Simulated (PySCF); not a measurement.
H$_{4}$MgOSi (SMILES [OH][Mg][SiH3]), singlet, geometry from GFN2-xTB (such geometries of metal compounds can be far from the true shape).

The PySCF input:
```python
from pyscf import gto, scf, dft, solvent

mol = gto.M(
    atom='''
Mg   -0.132844    0.602074   -0.343822
O    -0.451432    2.045976   -1.168379
H    -0.630220    2.856275   -1.631110
Si    0.324742   -1.471791    0.840484
H     0.351457   -2.635281   -0.060898
H    -0.687529   -1.762470    1.868941
H     1.625492   -1.446140    1.529180
''',
    basis='6-31+g*',
    charge=0,
    spin=0,
    verbose=3,
)

mf = dft.RKS(mol)
mf.xc = 'b3lyp'
mf = mf.PCM()
mf.with_solvent.method = 'SS(V)PE'
mf.with_solvent.eps = 46.826
mf.kernel()
```

**Question.** What does this run give for the HOMO energy, Mulliken (on the basis functions themselves) charges in atom order, dipole moment, total energy, HOMO-LUMO gap, nuclear repulsion energy?

**Answer.** 
```json
{
 "HOMO energy": "-6.70 eV",
 "Mulliken (on the basis functions themselves) charges in atom order": "Mg1 0.98, O2 -1.21, H3 0.51, Si4 -0.02, H5 -0.09, H6 -0.09, H7 -0.09",
 "dipole_moment": "1.74 D",
 "total_energy": "-567.248990 Ha",
 "HOMO-LUMO gap": "5.97 eV",
 "nuclear_repulsion_energy": "113.7018 Eh"
}
```

**Question.** Roughly what does it cost on one core?

**Answer.** very roughly 27 core-seconds.
